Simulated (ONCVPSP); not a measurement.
Scattering properties, ONCV potential for Th

- Element: thorium (Th)
- Generator: ONCVPSP 4.0.1
- Type: optimised norm-conserving Vanderbilt (ONCV)
- Functional: LDA (Perdew-Zunger)
- Relativity: scalar-relativistic
- Frozen core: [Xe] 4f14 5d10
- Valence charge: 12
- Reference configuration: 5f1 6s2 6p6 6d1 7s2
- Partial waves: 6s+7s: rc 2.30 bohr, ncon 4, nbas 8, qcut 5.2 1/bohr, 2 projectors; 6p: rc 2.50 bohr, ncon 4, nbas 9, qcut 4.5 1/bohr, 2 projectors, debl 1.1 Ha; 6d: rc 3.10 bohr, ncon 4, nbas 8, qcut 3.3 1/bohr, 2 projectors, debl 3.5 Ha; 5f: rc 1.55 bohr, ncon 5, nbas 8, qcut 7.7 1/bohr, 2 projectors, debl 1.1 Ha
- Local potential: polynomial inside 0.95 bohr (lpopt 5, dvloc0 0 Ha)
- Core correction: Teter function fitted to the true core (icmod 2), fcfact 0.5

The phase is arctan(r·R′/R) of the radial function R(r), unwrapped; energies in Ha, scanned from -3 to 5 Ha. A pole is an energy at which the radial function vanishes at the test radius. The pseudo phase is shifted by a multiple of π to meet the all-electron one at the reference energy, and phase errors are pseudo minus all-electron; the curves can meet again beyond the range given. Levels narrower than the energy grid can be missing from the lists of poles. Where the grid stepped over a known ghost or core level, its pole and its step of π were put in at the level’s energy.

For each channel, where are the poles, and over which energies does the pseudopotential scatter like the atom?

| channel | radius (bohr) | reference energy (Ha) | poles, all-electron | poles, pseudo | unbroken range about the reference energy with phases within 0.05 rad | phase error 1 Ha above the reference energy (rad) |
| --- | --- | --- | --- | --- | --- | --- |
| s | 2.34 | -0.16 | -1.28, 3.96 | -1.28, 3.09, 4.54 | below 3.0 | -0.008 |
| p | 2.55 | -0.79 | -0.34, 4.11 | -0.34, 3.71 | below 4.1 | -0.000 |
| d | 3.14 | -0.09 | 0.41, 3.23 | -0.18, 0.41, 3.23 | -0.2 to 1.4 | -0.003 |
| f | 1.58 | -0.05 | 1.45 | 1.45 | the whole range | -0.000 |

Note: ghosts flagged at negative energy: s at -487.7 eV, p at -196.3 eV, d at -5.0 eV; GHOST(+) flagged for s at 87.9 eV. A true bound ghost makes a file unfit for plane-wave use.

Phases in the f channel:

```csv
E (Ha),all-electron,pseudo
-2.98,1.184,1.184
-2.54,1.127,1.127
-2.10,1.041,1.041
-1.66,0.897,0.897
-1.22,0.620,0.620
-0.78,0.039,0.039
-0.34,-0.711,-0.711
0.10,-1.145,-1.145
0.54,-1.357,-1.357
0.98,-1.480,-1.480
1.42,-1.566,-1.566
1.86,-1.634,-1.634
2.30,-1.698,-1.698
2.74,-1.765,-1.765
3.18,-1.846,-1.846
3.62,-1.960,-1.958
4.06,-2.144,-2.139
4.50,-2.496,-2.481
4.94,-3.148,-3.114
```

Timing: the ONCVPSP run behind this took 6.9 s of wall time on one thread (processor not recorded).
